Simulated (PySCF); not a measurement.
An unknown is described by computed data only.

Elements present: C, F, H, O and Si. Monoisotopic mass: 155.9874 u.

* UV, strongest line: among the 8 lowest singlet transitions: S7 at 8.72 eV (142 nm, f = 0.020) [TDDFT wB97X-D/def2-SVPD]
* 13C NMR: chemical shifts (computed TMS as zero) by class: 87.3 (1 C), 67.2 (1 C) ppm [GIAO PBE0/pcSseg-1]
* UV, first state: lowest singlet excitation: 7.19 eV (172 nm, f = 0.018) [TDDFT wB97X-D/def2-SVPD]
* Polarisability: 72.4 au [wB97X-D/def2-SVPD]
* Rotational structure: rotational constants A, B, C: 2.553, 1.009, 0.832 GHz [GFN2-xTB]
* 1H NMR: chemical shifts (computed TMS as zero) by class: 5.31 (1 H), 5.17 (1 H), 5.07 (1 H), 4.68 (1 H), 4.51 (1 H), 4.42 (1 H) ppm [GIAO PBE0/pcSseg-1]
* Triplet: lowest triplet excitation (Tamm–Dancoff): 6.76 eV [TDA wB97X-D/def2-SVPD]

Electronic properties: PySCF, gas phase, density fitting. Levels stand in brackets. Geometry: GFN2-xTB, one conformer, isolated molecule. Each NMR value is the plain mean over a class of atoms that symmetry, rotation or inversion makes alike.

Task: Which formula fits the mass and the elements?

Result: C2H6F2O2Si2 (calculated 155.9874). No other formula that holds each of these elements comes within 0.0003 u with a fitting electron parity and a possible valence count.

Task: Propose a structure and show how it fits.

Result: Numbering: `[F:1][CH2:2][C@@H:3]1[O:4][Si@H:5]([F:6])[O:7][SiH2:8]1`. Its formula, C2H6F2O2Si2, gives 1 degree of unsaturation: 1 ring and 0 π bonds in the structure found. 2 carbons fall into 2 classes; from least to most shielded: sp3 C–F carbon [C2] (87.3 ppm), ring sp3 carbon bound to oxygen [C3] (67.2 ppm). Hydrogen classes from least to most shielded: 1 H on an sp3 C–F carbon, C2 (5.31 ppm), 1 H on an oxygen-bound silicon, Si8 (5.17 ppm), 1 H on an oxygen-bound silicon, Si8 (5.07 ppm), 1 H on an sp3 C–F carbon, C2 (4.68 ppm), 1 H on a fluorine-bound silicon, Si5 (4.51 ppm), 1 H on an sp3 carbon bound to oxygen, C3 (4.42 ppm). The optimised geometry has point group C1 and is an asymmetric top. Structure: `FC[C@@H]1O[Si@H](F)O[SiH2]1`. Computed isomers that give other values at the same levels: `C=C(O[SiH3])O[SiH](F)F` (13C chemical shifts (computed TMS as zero) by class: 163.2 (1 C), 69.1 (1 C) ppm). The assignments are read from this structure; whether some other isomer fits the data as well wasn't checked. The mirror image fits equally.

Wall times with 14 atoms in the input: PBE0/pcSseg-1 NMR shielding (2 runs), 27 to 60 s each; TDDFT wB97X-D/def2-SVPD, 70 s. They ran on one thread of Arm Neoverse N1 or Arm Neoverse V1. This isn't a like-for-like benchmark. The hosts were shared with other jobs.
